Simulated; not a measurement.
Isolated molecules relaxed with PBE0-D4/def2-TZVP; ΔE leaves out vibrations. CCSD(T)/CBS is the MP2 limit (def2-TZVPP, def2-QZVPP) plus CCSD(T) − MP2 in def2-TZVPP, frozen cores. This one scheme is used for every species. DFT in def2-TZVPP. Each species was taken in one conformer, which may not be the lowest.

Reaction (ligand exchange at the Al–C bond): `N=[C](O)[AlH][F]` + `O[SiH3]` → `[F][AlH][O][SiH3]` + `N=CO`

CCSD(T)/CBS gives -182.2 kJ/mol.

(1) Another level gave -182.5 kJ/mol. Which?
A. LC-ωPBE/def2-TZVPP
B. revPBE-D4/def2-TZVPP
C. SCS-MP2/def2-TZVPP
D. PBE0-D4/def2-TZVPP

Largest T1 diagnostic among the species: 0.015.

## Answers

(1) A. LC-ωPBE -182.5, SCS-MP2/def2-TZVPP -188.4, revPBE-D4 -163.3, PBE0-D4 -175.4 kJ/mol.

From BLYP to BHLYP (50 % exact exchange), in def2-TZVPP and without D4, ΔE moves by −18.4 kJ/mol. In def2-TZVPP, CCSD(T) changes the Hartree–Fock value by +22.0 kJ/mol (the triples alone add +4.3 kJ/mol) and MP2 changes it by +18.5 kJ/mol.

CCSD(T)/CBS has its own doubt, a few kJ/mol and more with outer-core shells, so smaller differences from it don't rank the levels.

Wall-clock times of runs on species here: CCSD(T)/def2-QZVPP single point (2 runs), 15 s to 9.2 min each. They ran on 2 threads of AMD EPYC 7R13 or Arm Neoverse V2, plus one NVIDIA H100 GPU for one of the runs. Shared hosts and GPUs; development build.
